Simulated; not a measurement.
All-electron atom: Cm15+ in [Hg] 6p1 (not the ground configuration). Calculated with a radial shooting solver on a logarithmic mesh with Libxc functionals: scalar-relativistic Kohn-Sham, PBE, spin-unpolarised, spherical densities, finite nucleus; Fermi nuclear charge, rms radius 5.8153 fm.

Normalised radial functions P(r) = r R(r), r in bohr:

| r | 4f |
|---|---|
| 0.001406 | 0.0000 |
| 0.001875 | 0.0000 |
| 0.002481 | 0.0000 |
| 0.003283 | 0.0000 |
| 0.004378 | 0.0000 |
| 0.005793 | 0.0001 |
| 0.007726 | 0.0002 |
| 0.01022 | 0.0005 |
| 0.01363 | 0.0015 |
| 0.01804 | 0.0040 |
| 0.02406 | 0.0106 |
| 0.03184 | 0.0266 |
| 0.04246 | 0.0654 |
| 0.05618 | 0.1476 |
| 0.07494 | 0.3146 |
| 0.09915 | 0.5958 |
| 0.1312 | 1.0020 |
| 0.175 | 1.4712 |
| 0.2315 | 1.7957 |
| 0.3088 | 1.7836 |
| 0.4086 | 1.3936 |
| 0.5449 | 0.8077 |
| 0.721 | 0.3366 |
| 0.9616 | 0.0873 |
| 1.272 | 0.0135 |
| 1.697 | 0.0009 |
| 2.245 | 0.0000 |
| 2.995 | 0.0000 |
| 3.963 | 0.0000 |

4f: eigenvalue -750.92 eV, 0 radial nodes, <r> = 0.326 bohr, 90 % of the charge inside 0.502 bohr.

Cost: the calculation behind this took 0.15 s of wall time on one thread (processor not recorded).
